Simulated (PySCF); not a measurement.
What settings do to a single point of Hg2I2

The sound run of Hg2I2 (singlet) uses PySCF 2.14.0, RKS PBE0, Hg def2-SVP with ECP60, I def2-SVP with ECP28; non-relativistic Hamiltonian with scalar-relativistic core potentials where named; density fitting; no spin-orbit coupling, grid (50, 194), threshold 1e-8 Eh and 55 cycles, at the relaxed geometry:

```xyz
4

Hg    0.0000    0.0000    0.9520
Hg    0.0000    0.0000   -2.7721
I     2.6113    0.0000    1.0030
I    -2.6113    0.0000    1.0030
```

There Hg1 has a Mulliken charge of 0.36 e and the dipole about the centre of mass is 0.56 D. Each run below changes one thing and starts from free metal ions and neutral atoms unless it says otherwise; with 55 cycles, smearing, a level shift and second-order steps follow where DIIS fails, and their cycles count. Energy shifts count from the sound run.

```tsv
change	outcome	cycles	energy shift (eV)	largest force component (eV/Å)	charge on Hg1 (e)	dipole about the centre of mass (D)
grid (10, 14)	converged	13	38.08	3.07	0.32	0.79
start from a density of up to 30 smeared cycles (not counted)	converged	7	0.0000	0.01	0.36	0.56
all coordinates × 1.12	converged	12	0.70	1.70	0.35	0.55
threshold 0.001	converged	9	0.0003	0.01	0.36	0.58
```

(1) How does the run with this change end: charge changed by +5, spin kept, limit 60 cycles?

Unsound on purpose, so not properties of the compound: grid (10, 14).

Forces carry noise of the integration grid, about 0.01 to 0.03 eV/Å.

## Answers

(1) outcome refused.

Time and hardware: 6 of the runs behind this (PySCF; inputs of 4 atoms) took 5.8 to 65 s of wall time each (median 6.2 s), on 2 threads of Arm Neoverse V1. The hosts were shared with other jobs, which can slow a run.
